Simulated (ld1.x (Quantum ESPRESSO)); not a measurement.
Pseudopotential generation for thorium (Th): PAW, PBE, scalar-relativistic.

Th (Z = 90), PAW, made with ld1.x (Quantum ESPRESSO) 7.5 (PBE, scalar-relativistic). Core [Xe] 4f14 5d10, reference 5f0 6s2 6p6 6d3 7s1 7p0. Waves: 6s (bound): rcut 2.70, rcutus 3.05 bohr; 7s (bound): rcut 2.70, rcutus 3.05 bohr; 6p (bound): rcut 2.45, rcutus 2.70 bohr; 7p (bound, empty): rcut 2.45, rcutus 2.70 bohr; 6d (bound): rcut 3.90, rcutus 4.50 bohr; 6d channel at 0.2 Ry: rcut 3.90, rcutus 4.50 bohr; 5f (bound, empty): rcut 1.65, rcutus 1.85 bohr; 5f channel at 2.4 Ry: rcut 1.65, rcutus 1.85 bohr. Local part: all-electron potential smoothed inside 2.20 bohr (lloc = -1). Core correction: Bessel-smoothed model core, default radius (core density twice the valence density). Augmentation charge: PSQ, inside the norm-conserving radii.

All-electron outer shells of the reference configuration (PBE, scalar-relativistic, ld1.x):

| shell | level (eV) | outermost node (bohr) | outermost maximum (bohr) |
| --- | --- | --- | --- |
| 5p | -189.51 | 0.42 | 0.73 |
| 5d | -89.83 | 0.44 | 0.83 |
| 6s | -44.85 | 0.81 | 1.42 |
| 6p | -22.40 | 0.93 | 1.69 |
| 7s | -4.03 | 1.82 | 3.58 |
| 5f | -2.83 | 0.46 | 1.15 |
| 6d | -2.52 | 1.13 | 2.46 |
| 7p | -1.08 | 2.29 | 5.08 |

Results:

- Configuration tests: test run stopped at test 1 of 7 (negative rho)
- Lowest eigenvalue of the overlap operator: -1.37 (d channel); it is negative, so in a basis up to 400 Ry S is not positive definite and the file is unfit for use
- Density cutoff estimated by the generator: 212 Ry

The ghost test of this file was not conclusive. Its overlap operator is not positive definite in a basis up to 400 Ry (lowest eigenvalue d -1.37), so the file is unfit for use: the generalised eigenproblem breaks down once the basis is large enough, and its test numbers describe a broken file.

Generation and tests took about 4.2 s on one core of a shared server CPU.
